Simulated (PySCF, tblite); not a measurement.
Isomers of C4H6F3Si2 (doublet state), one GFN2-xTB conformer each. Single-point energies are computed at B3LYP/pcH-1 (PySCF, gas phase, no added dispersion term), electronic only. GFN2-xTB treats the open shell by occupation alone, and not every SCF solution was tested for stability.

Question: Rank them by B3LYP/pcH-1 energy, lowest first (kJ/mol).
A. `[CH:1]#[C:2][SiH2:3][CH:4][Si@H:5]([F:6])[CH:7]([F:8])[F:9]` (doublet state) with C2–Si3–C4–Si5 164°, Si3–C4–Si5–F6 155°, C4–Si5–C7–F8 33°
B. `[CH:1]#[C:2][SiH2:3][CH2:4][Si@@H:5]([F:6])[C:7]([F:8])[F:9]` (doublet state) with C2–Si3–C4–Si5 179°, Si3–C4–Si5–F6 59°, C4–Si5–C7–F8 40°
C. `[CH:1]#[C:2][SiH:3][CH2:4][Si@H:5]([F:6])[CH:7]([F:8])[F:9]` (doublet state) with C2–Si3–C4–Si5 -67°, Si3–C4–Si5–F6 -50°, C4–Si5–C7–F8 5°
D. `[CH:1]#[C:2][SiH2:3][CH2:4][Si:5]([F:6])[CH:7]([F:8])[F:9]` (doublet state) with C2–Si3–C4–Si5 -64°, Si3–C4–Si5–F6 -167°, C4–Si5–C7–F8 91°

Answer: C (0.0), D (13.9), B (15.1), A (42.8).

Neighbours under 21 kJ/mol apart (C#C[SiH]C[Si@H](F)C(F)F and C#C[SiH2]C[Si](F)C(F)F; C#C[SiH2]C[Si](F)C(F)F and C#C[SiH2]C[Si@@H](F)[C](F)F) can change places with a better method, another conformer or zero-point energy. GFN2-xTB itself gives, in the same order: 0.0, 21.2, 27.5, 40.6. Both levels put the same isomer lowest; measured from each level's own lowest isomer, the values differ by up to 12.4 kJ/mol (C#C[SiH2]C[Si@@H](F)[C](F)F: 27.5 against 15.1).

What happens when harmonic zero-point energies from GFN2-xTB frequencies are added?

| SMILES | ZPE (kJ/mol) | electronic (kJ/mol) | with ZPE (kJ/mol) |
| --- | --- | --- | --- |
| C#C[SiH]C[Si@H](F)C(F)F | 223.8 | 0.0 | 0.0 |
| C#C[SiH2]C[Si](F)C(F)F | 223.8 | 13.9 | 13.8 |
| C#C[SiH2]C[Si@@H](F)[C](F)F | 214.9 | 15.1 | 6.2 |
| C#C[SiH2][CH][Si@H](F)C(F)F | 212.3 | 42.8 | 31.3 |

The zero-point energies span 11.5 kJ/mol. The lowest isomer stays, but the order above it changes.

Wall time of the runs with 15 atoms in the input: PySCF (4 runs), 2.2 to 3 min each. They ran on one thread of Arm Neoverse V1 or Arm Neoverse V2. The times give a sense of scale. The hosts were shared, so the times are rough.
